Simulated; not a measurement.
Reactions of C2H8BNO, SMILES `CNB(C)O`.

Gas-phase electronic energies from the program, PBE0-D4/def2-TZVP geometries. CCSD(T)/CBS adds triple-zeta CCSD(T) − MP2 to the extrapolated MP2 energy (def2 sets, frozen cores). This one scheme is used for every species. def2 core potentials past Kr. For Br, Ge, Sb, Sn outer-core shells are correlated without core-valence functions, which leaves a few kJ/mol of doubt a bond. Scalar relativity is left out up to krypton. Each species was taken in one conformer, which may not be the lowest.

| reaction | CCSD/CBS(def2) (kcal/mol) |
| --- | --- |
| `CNB(C)O` + `C[SiH3]` → `CNB(C)C` + `O[SiH3]` | 5.2 |
| `CNB(C)O` + `[CH3][Sb]([NH2])[SiH3]` → `CNB(C)[SiH3]` + `[CH3][Sb]([NH2])[OH]` | 28.2 |
| `CNB(C)O` + H₂ → `CBO` + CH₃NH₂ | 20.4 |
| `CNB(C)O` + `N[CH]([SiH3])[GeH3]` → `CNB(C)N` + `O[CH]([SiH3])[GeH3]` | 12.2 |
| `CNB(C)O` + `[Cl][Sn][Br]` → `CNB(C)Cl` + `[OH][Sn][Br]` | 19.7 |
| `CNB(C)O` + SiH₄ → `CB(O)[SiH3]` + CH₃NH₂ | 32.3 |
| `CNB(C)O` + `N[CH2][GeH2][SiH3]` → `CB(O)CN` + `C[NH][GeH2][SiH3]` | 23.3 |
| `CNB(C)O` + CH₃SH → `CSB(C)O` + CH₃NH₂ | 9.2 |
| `CNB(C)O` + `OCB(F)S` → `CB(O)CO` + `CNB(F)S` | -1.3 |
| `CNB(C)O` + `[OH][AlH][SiH3]` → `CBNC` + `[OH][AlH][SiH2]O` | 8.5 |

(1) Give the CCSD(T)/CBS values in the same order. (An estimate is asked.)

Largest T1 diagnostic: 0.015, for `[OH][Sn][Br]`.

Answers

(1) Computed: 5.2, 27.6, 21.5, 12.3, 18.7, 32.0, 23.3, 8.5, -1.0, 8.6 kcal/mol.

Wall-clock times of runs on species here (2 to 15 atoms): PBE0-D4/def2-TZVP relaxation (29 runs), 0.15 to 90 s each; PBE0-D4/def2-TZVP vibrational analysis (19 runs), 0.15 s to 4.3 min each. They ran on 2 to 4 threads of various AMD EPYC, Arm Neoverse and Intel Xeon processors (where recorded). Some hosts were shared, and the program was a development build.
